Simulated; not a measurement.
Task: Predict a relaxed structure of the cluster C₇H₅⁺, charge 1, singlet, at r2SCAN-D4/def2-SVP.

Result: 
```xyz
12

C    -0.7410    1.3324   -0.2506
C     0.4919   -0.6022    0.2901
C     0.3371   -1.8160   -0.4188
C    -0.6578   -1.2274   -1.2835
C    -0.5533    0.0161   -0.6183
C     0.1604    1.5221    0.8514
C     0.9186    0.3507    1.1918
H     0.7819   -2.8149   -0.3558
H    -1.4041    2.0938   -0.6641
H     0.2606    2.4745    1.3843
H    -1.2490   -1.6136   -2.1207
H     1.6548    0.2845    1.9943
```
Point group C2v (tolerance 0.1 Å). This is one stationary point.

The restricted singlet is unstable towards broken spin symmetry in Hartree–Fock (as tested in another run); at r2SCAN-D4/def2-SVP this wasn't settled. Another isomer (singlet) lies 0.03 eV lower at r2SCAN-D4/def2-TZVP; other spin states weren't run for this one.

The r2SCAN-D4/def2-SVP relaxation behind this (12 atoms in its input) took 6 s of wall time on 4 threads of Arm Neoverse V2. The host was shared, so the time is rough. The program was a development build.
